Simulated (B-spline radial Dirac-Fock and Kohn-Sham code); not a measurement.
# Rf⁷³⁺: scattering cross sections and density moments

System: the Rf⁷³⁺ ion, configuration [Ar] 3d10 4s2 4p1 (predicted ground configuration).

The run's input, task.json:

```json
{"items": [{
  "Z": 104,
  "q": 73,
  "cfg": [[1, 0, 2], [2, 0, 2], [2, 1, 6], [3, 0, 2], [3, 1, 6], [3, 2, 10], [4, 0, 2], [4, 1, 1]],
  "A": 267,
  "rrms": 5.9532,
  "do": ["scatter"],
  "s": [0.0, 0.05, 0.1, 0.15, 0.2, 0.25, 0.3, 0.35, 0.4, 0.45, 0.5, 0.6, 0.7, 0.8, 0.9, 1.0, 1.1, 1.2, 1.4, 1.6, 1.8, 2.0, 2.5, 3.0, 3.5, 4.0, 5.0, 6.0],
  "pz": [0, 0.1, 0.2, 0.3, 0.4, 0.5, 0.6, 0.8, 1.0, 1.2, 1.4, 1.6, 1.8, 2.0, 2.5, 3.0, 4.0, 5.0, 7.0, 10.0, 15.0, 20.0, 30.0, 40.0, 60.0, 100.0],
  "hv_scatter": [2000, 5000, 8047.8, 10000, 17479.3, 20000, 100000, 1000000]
}]}
```

Command: `python xray_run.py task.json out`

The computed values come from a radial atomic solver: Dirac-Fock orbitals of the configuration average with a finite nucleus.

```
Sum of ⟨r⟩                          : 3.239 bohr
Sum of ⟨r²⟩                         : 0.5134 bohr²
Sum of ⟨1/r⟩                        : 807.03 per bohr
Langevin diamagnetic susceptibility : -0.407 × 10⁻⁶ cm³/mol
Lamb shielding (α²/3)Σ⟨1/r⟩         : 14330 ppm
```

Coherent scattering is the Thomson cross section weighted by f₀², without anomalous dispersion; incoherent scattering is Klein-Nishina weighted by S. The Lamb formula is the non-relativistic shielding expression. Electron correlation is left out. A dash stands where the photon energy is too low for the impulse approximation behind that column.

| hν (keV) | coherent (b) | incoherent (b) | incoherent per electron (b) |
| --- | --- | --- | --- |
| 2 | 637.3 | – | – |
| 5 | 626.9 | – | – |
| 8.0478 | 608.0 | – | – |
| 10 | 592.3 | – | – |
| 17.4793 | 514.9 | – | – |
| 20 | 485.9 | – | – |
| 100 | 86.99 | 8.669 | 0.280 |
| 1000 | 1.635 | 6.276 | 0.202 |

Incoherent scattering overtakes coherent scattering between 100 and 1000 keV.
